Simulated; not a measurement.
All-electron atom: Np29+ in [Kr] 4d10 4f14 5s2 5p2 (the NIST ground configuration).

Method: scalar-relativistic Kohn-Sham, SCAN, spin-unpolarised, spherical densities, finite nucleus; meta-GGA in the generalised Kohn-Sham scheme; Fermi nuclear charge, rms radius 5.7436 fm; computed with a radial shooting solver on a logarithmic mesh with Libxc functionals.

Energy parts (Ry):
total: -56779.8477
kinetic: 67111.2601
electron-nucleus: -140114.2913
Hartree: 17125.0033
exchange-correlation: -901.8198

Orbitals (lengths in bohr, moments of r in powers of bohr):
\begin{tabular}{lrrr}
orbital & occ. & eigenvalue (Ry) & <r> \\ \hline
1s & 2 & -8818.166 & 0.01344 \\
2s & 2 & -1706.994 & 0.05636 \\
2p & 6 & -1423.730 & 0.05266 \\
3s & 2 & -477.0125 & 0.1452 \\
3p & 6 & -398.1877 & 0.1497 \\
3d & 10 & -330.7733 & 0.1362 \\
4s & 2 & -164.6025 & 0.3125 \\
4p & 6 & -138.5316 & 0.3355 \\
4d & 10 & -112.5944 & 0.3458 \\
4f & 14 & -85.49981 & 0.3358 \\
5s & 2 & -75.81882 & 0.6069 \\
5p & 2 & -66.43584 & 0.6568 \\
\end{tabular}

The highest occupied level is 5p at -903.91 eV. For comparison, the ionisation energy in NIST's Atomic Spectra Database is 980 eV (theoretical). In exact Kohn-Sham theory the highest level is minus the ionisation energy; the functional's error, spin-orbit coupling or QED terms that a run lacks, the filling of open shells and the uncertainty of a tabulated value can all part the two.

Beside tabulated values, note that spin-unpolarised runs miss the spin-polarisation part of the exchange energy of open shells, and scalar-relativistic runs lack spin-orbit coupling.

Empty levels of this run are not shown, since the potential may be unsettled where no density lies.

Timing: the calculation behind this took 0.12 s (wall time) on one thread (processor not recorded).
